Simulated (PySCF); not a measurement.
Screening by computed properties: pick the candidate that meets the target.

Each SMILES stands for a single optimised conformer of the isolated species, non-relativistic unless stated; the electronic structure was computed with PySCF and density fitting.

The conformers computed, where there is a choice (atom-mapped SMILES and torsion angles):
- `[CH2:1]=[C:2]1[C@@H:3]([Br:4])[C@@H:5]1[CH2:6][CH3:7]`: C3–C5–C6–C7 84°
- `[CH3:1][CH2:2][Si@@H:3]([Cl:4])[O:5][CH3:6]`: C1–C2–Si3–Cl4 -175°, C2–Si3–O5–C6 180°

The conformers of `BrC1=CCCCC1` aren't listed.

Problem. Wanted: HOMO energy above -7.7 eV (B3LYP/def2-SVPD) and HOMO–LUMO gap below 6.2 eV (B3LYP/def2-SVPD), at PBE0-D3(BJ)/def2-SVP geometries. Which candidate meets both?
A. `CC[Si@@H](Cl)OC`
B. `C=C1[C@@H](Br)[C@@H]1CC`
C. `C1C(=CCCC1)Br`
D. `C[C@@]1(Br)C[C@H]2C[C@H]21`

Solution. B. Computed values:
| species | HOMO energy | HOMO–LUMO gap |
| --- | --- | --- |
| CC[Si@@H](Cl)OC | -8.12 eV | 8.38 eV |
| C[C@@]1(Br)C[C@H]2C[C@H]21 | -7.35 eV | 6.86 eV |
| C=C1[C@@H](Br)[C@@H]1CC | -7.22 eV | 6.02 eV |
| C1C(=CCCC1)Br | -6.60 eV | 6.37 eV |

Cost: 4 timed runs behind this (TDDFT B3LYP/def2-SVPD; inputs of 15 to 16 atoms) took 42 s to 2 min of wall time each, on one thread (processor not recorded).
